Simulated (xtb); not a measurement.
xtb input:

```bash
xtb mol.xyz --gfn 2 --ohess tight --chrg -1 --uhf 1
```
mol.xyz:
```
3

Si    -0.01236286     0.01964769     0.98832632
Br     0.98724542    -1.42826957    -0.52153737
Br    -0.97151872     1.43871669    -0.48605301
```

Question: Predict the final energy.

Answer: -10.13945 Eh (GFN2-xTB).
